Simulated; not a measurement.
Which isomer of CH7SiSn gives these data?

These gas-phase data were calculated for one isomer of CH7SiSn at PBE0-D3(BJ)/def2-SVP (harmonic, unscaled wavenumbers; equilibrium rotational constants with average atomic masses):

- rotational constants: 16, 1.586, 1.517 GHz
- all wavenumbers above 1500 cm⁻¹: 3165, 3090, 2229, 2227, 2207, 1871, 1841

Candidates:

(1) `C[SiH2][SnH2]`, a doublet
(2) `[SiH3][CH2][SnH2]`, a doublet
(3) `[CH3][SnH][SiH3]`, a doublet

Problem. Which candidate do the data belong to?

Solution. Candidate (2). 3 modes lie between 2000 and 2380 cm⁻¹, one for each Si–H bond, while (1) has 2. 2 modes lie between 1650 and 2000 cm⁻¹, one for each Sn–H bond, while (3) has 1.

The same quantities for all candidates:

```tsv
	rotational constants (GHz)	wavenumbers above 1500 cm⁻¹	E above the lowest, PBE0-D3(BJ)/def2-SVP (kcal/mol)
(1)	12.82, 1.664, 1.549	3175, 3164, 3059, 2220, 2213, 1875, 1853	0.0
(2)	16, 1.586, 1.517	3165, 3090, 2229, 2227, 2207, 1871, 1841	13.8
(3)	8.274, 2.34, 1.914	3199, 3185, 3069, 2232, 2223, 2200, 1846	5.1
```

Harmonic stretches to hydrogen usually lie a few per cent above observed fundamentals. Each candidate is one conformer. Open shells are spin-unrestricted. Atoms past krypton carry core potentials. Programs: an electronic-structure code.

Run times: 6 timed runs behind this (inputs of 10 atoms) took 23 s to 1.8 min of wall time each (median 70 s), on 2 threads of Intel Xeon Platinum 8488C (Sapphire Rapids). Launch command: `dft run input.yaml --threads 2 --pin off --max-ram 4350MiB --events-out events.jsonl --progress --plain --runs-dir runs`. The hosts were shared with other jobs. The program was a development build.
